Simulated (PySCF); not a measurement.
Rn⁷²⁺ (radon, charge +72) across methods

[Ne] 3s2 3p2, high-spin 3P determinant. Calculation: PySCF 2.14, in an even-tempered Gaussian basis (17 s from 23 bohr⁻², ratio 2.5; 12 p from 30 bohr⁻², ratio 2.5; 4 d from 110 bohr⁻², ratio 2.7; 4 f from 170 bohr⁻², ratio 2.7); scalar relativity by spin-free X2C-1e.

```json
{"method": "r2SCAN", "E (hartree)": "-16930.40", "mean ε 3s α (eV)": "-9796.7", "mean ε 3s β (eV)": "-9755.5", "mean ε 3p α (eV)": "-9043.5", "Σ⟨r²⟩ (bohr²)": "0.1384", "⟨S²⟩": "2.000"}
{"method": "UHF", "E (hartree)": "-16928.14335", "mean ε 3s α (eV)": "-9880.7", "mean ε 3s β (eV)": "-9811.5", "mean ε 3p α (eV)": "-9110.2", "Σ⟨r²⟩ (bohr²)": "0.1384", "⟨S²⟩": "2.000"}
{"method": "PBE", "E (hartree)": "-16930.91", "mean ε 3s α (eV)": "-9787.1", "mean ε 3s β (eV)": "-9755.4", "mean ε 3p α (eV)": "-9037.7", "Σ⟨r²⟩ (bohr²)": "0.1383", "⟨S²⟩": "2.000"}
{"method": "PW91", "E (hartree)": "-16931.93", "mean ε 3s α (eV)": "-9787.8", "mean ε 3s β (eV)": "-9756.7", "mean ε 3p α (eV)": "-9038.6", "Σ⟨r²⟩ (bohr²)": "0.1383", "⟨S²⟩": "2.000"}
{"method": "LDA", "E (hartree)": "-16916.78", "mean ε 3s α (eV)": "-9781.0", "mean ε 3s β (eV)": "-9751.8", "mean ε 3p α (eV)": "-9034.1", "Σ⟨r²⟩ (bohr²)": "0.1384", "⟨S²⟩": "2.000"}
{"method": "r2SCANh", "E (hartree)": "-16930.24", "mean ε 3s α (eV)": "-9805.2", "mean ε 3s β (eV)": "-9761.3", "mean ε 3p α (eV)": "-9050.3", "Σ⟨r²⟩ (bohr²)": "0.1384", "⟨S²⟩": "2.000"}
```

Estimate the same row for PBE0.

E (hartree) = -16930.36; mean ε 3s α (eV) = -9810.8; mean ε 3s β (eV) = -9770.0; mean ε 3p α (eV) = -9056.2; Σ⟨r²⟩ (bohr²) = 0.1384; ⟨S²⟩ = 2.000.

Spin-orbit coupling is strong in this species (close to jj coupling), so the high-spin LS determinant is a model state, not a physical level.
